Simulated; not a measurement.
`C[B](C)[AlH2]` + `BCC[SiH3]` → `BCB(C)C` + `[AlH2][CH2][SiH3]`  (redistribution)

Program: an electronic-structure code. Geometries: PBE0-D4/def2-TZVP. ΔE: electronic, gas phase. CCSD(T)/CBS adds triple-zeta CCSD(T) − MP2 to the extrapolated MP2 energy (def2 sets, frozen cores). DFT in def2-TZVPP. B3LYP here is the variant with VWN-RPA as its local correlation; programs differ in this. Each species was taken in one conformer, which may not be the lowest.

| level | ΔE (kJ/mol) | difference from CCSD(T)/CBS |
| --- | --- | --- |
| r2SCAN-D4 | -137.2 | -5.2 |
| PBE0-D4 | -128.6 | 3.4 |
| ωB97X-V | -130.8 | 1.2 |
| ωB97M-V | -138.0 | -6.0 |
| B2PLYP | -133.1 | -1.1 |
| PBE | -123.7 | 8.3 |
| r2SCAN | -136.8 | -4.8 |
| PBE0 | -127.4 | 4.6 |
| B3LYP | -129.4 | 2.6 |
| MP2/def2-TZVPP | -139.5 | -7.5 |
| CCSD/def2-TZVPP | -131.1 | 0.9 |
| CCSD(T)/def2-TZVPP | -131.3 | 0.7 |
| HF/def2-QZVPP | -131.3 | 0.7 |
| MP2/def2-QZVPP | -140.1 | -8.1 |
| SCS-MP2/def2-QZVPP | -134.7 | -2.7 |
| CCSD/CBS(def2) | -131.8 | 0.2 |
| CCSD(T)/CBS | -132.0 | 0 |

Largest T1 diagnostic among the species: 0.011.

From PBE to PBE0 (25 % exact exchange), in def2-TZVPP and without D4, ΔE moves by −3.7 kJ/mol.

CCSD(T)/CBS has its own doubt, a few kJ/mol and more with outer-core shells, so smaller differences from it don't rank the levels.

Wall-clock times of runs on species here (10 to 15 atoms): PBE0-D4/def2-TZVPP single point (4 runs), 1.7 to 4.4 s each; CCSD(T)/def2-TZVPP single point (4 runs), 18 s to 15 min each. They ran on 2 to 4 threads of various Arm Neoverse and Intel Xeon processors. The hosts were shared, so the times are rough. The program was a development build.
